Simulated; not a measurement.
Q: Mc, 115 electrons, occupied as [Rn] 5f14 6d10 7s2 7p3 (a chosen configuration; the ground configuration is not known). Method: scalar-relativistic Kohn-Sham, TASK exchange with Perdew-Wang LDA correlation, spin-polarised, spherical densities, finite nucleus; open shells are filled with parallel spins first (spin-orbit coupling, left out, can overturn this in heavy ions); meta-GGA in the generalised Kohn-Sham scheme; Fermi nuclear charge, rms radius 6.1 fm (estimated from 0.836 A^(1/3) + 0.57 fm); computed with a radial shooting solver on a logarithmic mesh with Libxc functionals. Some entries of the table are withheld. Estimate them.

| orbital | occ. | eigenvalue (eV) | <1/r> (bohr^-1) |
|---|---|---|---|
| 1s up | 1 | -207100.7 | 201.3 |
| 1s down | 1 | -207100.7 | 201.3 |
| 2s up | 1 | -42804.52 | 47.50 |
| 2s down | 1 | -42804.52 | 47.50 |
| 2p up | 3 | -31498.30 | 32.56 |
| 2p down | 3 | -31498.28 | 32.56 |
| 3s up | 1 | -11578.53 | 16.77 |
| 3s down | 1 | -11578.51 | 16.77 |
| 3p up | 3 | -8570.004 | 12.77 |
| 3p down | 3 | -8569.991 | 12.77 |
| 3d up | 5 | -6843.114 | 11.41 |
| 3d down | 5 | -6843.105 | 11.41 |
| 4s up | 1 | -3369.868 | 7.311 |
| 4s down | 1 | -3369.850 | 7.311 |
| 4p up | 3 | -2395.276 | 5.827 |
| 4p down | 3 | -2395.256 | 5.827 |
| 4d up | 5 | -1737.121 | 5.192 |
| 4d down | 5 | -1737.099 | 5.192 |
| 4f up | 7 | -1139.490 | 4.817 |
| 4f down | 7 | -1139.469 | 4.817 |
| 5s up | 1 | -906.9500 | 3.468 |
| 5s down | 1 | -906.9032 | 3.468 |
| 5p up | 3 | -579.9526 | 2.795 |
| 5p down | 3 | -579.9105 | 2.795 |
| 5d up | 5 | -336.4123 | 2.393 |
| 5d down | 5 | -336.3594 | 2.393 |
| 6s up | 1 | -182.0182 | 1.608 |
| 6s down | 1 | -181.9073 | 1.608 |
| 5f up | 7 | -114.1784 | 1.974 |
| 5f down | 7 | -114.1096 | 1.974 |
| 6p up | 3 | -89.2945 | 1.231 |
| 6p down | 3 | -89.2836 | 1.230 |
| 6d up | 5 | -22.7416 | 0.8805 |
| 6d down | 5 | -22.3863 | 0.8956 |
| 7s up | 1 | (1) | (2) |
| 7s down | 1 | (3) | (4) |
| 7p up | 3 | -5.3176 | 0.3983 |

A: 
(1) 7s up eigenvalue (eV): -20.5084
(2) 7s up <1/r> (bohr^-1): 0.6200
(3) 7s down eigenvalue (eV): -18.8213
(4) 7s down <1/r> (bohr^-1): 0.6572

Timing: the calculation behind this needed 0.48 s of wall time on one thread of Arm Neoverse N1. The host was shared, so the time is rough.
